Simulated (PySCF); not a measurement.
Configurations of MdH

Unrestricted PBE0; basis Md cc-pVDZ-X2C, H cc-pVDZ-DK; spin-free X2C with a Gaussian nucleus; PySCF 2.14. The search starts from ions with several 5f fillings and holds each by maximum overlap.

The lowest solution of each spin and filling, followed along the bond (rough minima from three points):

```tsv
2Ms+1	5f population	⟨S²⟩ at the start	R at minimum (Å)	Te (eV)
3	12.98	2.00	2.08	0.00
1	12.98	1.00	2.08	0.02
1	13.53	0.00	1.98	0.45
```

Solutions at the starting distance of 1.880 Å, counted from the lowest; the search is not exhaustive:

```json
{"2Ms+1": "3", "5f population": "12.98", "E (eV)": "0.00", "⟨S²⟩": "2.00", "⟨Lz²⟩": "4.0", "μ (D)": "-2.40"}
{"2Ms+1": "1", "5f population": "12.98", "E (eV)": "0.02", "⟨S²⟩": "1.00", "⟨Lz²⟩": "4.0", "μ (D)": "-2.37"}
{"2Ms+1": "3", "5f population": "12.97", "E (eV)": "0.24", "⟨S²⟩": "2.00", "⟨Lz²⟩": "9.0", "μ (D)": "-2.49"}
{"2Ms+1": "1", "5f population": "12.97", "E (eV)": "0.27", "⟨S²⟩": "1.01", "⟨Lz²⟩": "9.0", "μ (D)": "-2.43"}
{"2Ms+1": "1", "5f population": "13.53", "E (eV)": "0.36", "⟨S²⟩": "0.00", "⟨Lz²⟩": "0.0", "μ (D)": "-3.04"}
{"2Ms+1": "3", "5f population": "12.98", "E (eV)": "2.07", "⟨S²⟩": "2.01", "⟨Lz²⟩": "4.9", "μ (D)": "-0.60"}
{"2Ms+1": "1", "5f population": "12.99", "E (eV)": "2.11", "⟨S²⟩": "1.01", "⟨Lz²⟩": "4.9", "μ (D)": "-0.79"}
{"2Ms+1": "3", "5f population": "12.97", "E (eV)": "2.58", "⟨S²⟩": "2.01", "⟨Lz²⟩": "8.0", "μ (D)": "-3.84"}
{"2Ms+1": "1", "5f population": "12.97", "E (eV)": "2.58", "⟨S²⟩": "1.01", "⟨Lz²⟩": "8.0", "μ (D)": "-3.84"}
{"2Ms+1": "3", "5f population": "12.00", "E (eV)": "3.49", "⟨S²⟩": "2.00", "⟨Lz²⟩": "10.0", "μ (D)": "-2.03"}
{"2Ms+1": "5", "5f population": "12.00", "E (eV)": "4.98", "⟨S²⟩": "6.00", "⟨Lz²⟩": "11.0", "μ (D)": "-0.79"}
```

Partly filled real f orbitals mix terms, so no term symbols are given. A population far from a whole number shows f orbitals mixing with d and ligand orbitals, not a clean configuration. A positive dipole means Md(−)H(+).

Spin–orbit coupling is left out, which matters for elements this heavy, above all for dissociation energies. Counting both spins, an empty level lies below a filled one in some of these solutions, because spin and occupation are held. The state is the lowest single determinant that the PBE0 search found; with open d or f shells the true ground state can be another one.

Cost: the PySCF run behind this (2 atoms in its input) took 5.2 min of wall time on 2 threads of Arm Neoverse V2. The host was shared with other jobs.
